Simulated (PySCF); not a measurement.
Electron correlation in Sr (strontium, neutral)

[Kr] 4d2, high-spin 3F determinant (an excited configuration). All numbers are calculated (PySCF 2.14, the spin-free X2C one-electron Hamiltonian (Gaussian nucleus), in dyall-ae2z). Frozen: [Ar] 3d10; 10 electrons correlated; the 44 highest virtual orbitals of each spin left out.

```json
{"level": "CCSD", "correlation energy (mhartree)": "-159.66"}
{"level": "(T)", "correlation energy (mhartree)": "-2.51"}
{"level": "CCSD(T)", "correlation energy (mhartree)": "-162.17"}
```

Diagnostics: T1 = 0.0042, D1 = 0.0103, largest double amplitude 0.034.

Task: Is a single reference adequate?

Result: Yes, within this model without spin-orbit coupling: T1 lies below 0.03 and no double amplitude reaches 0.07.
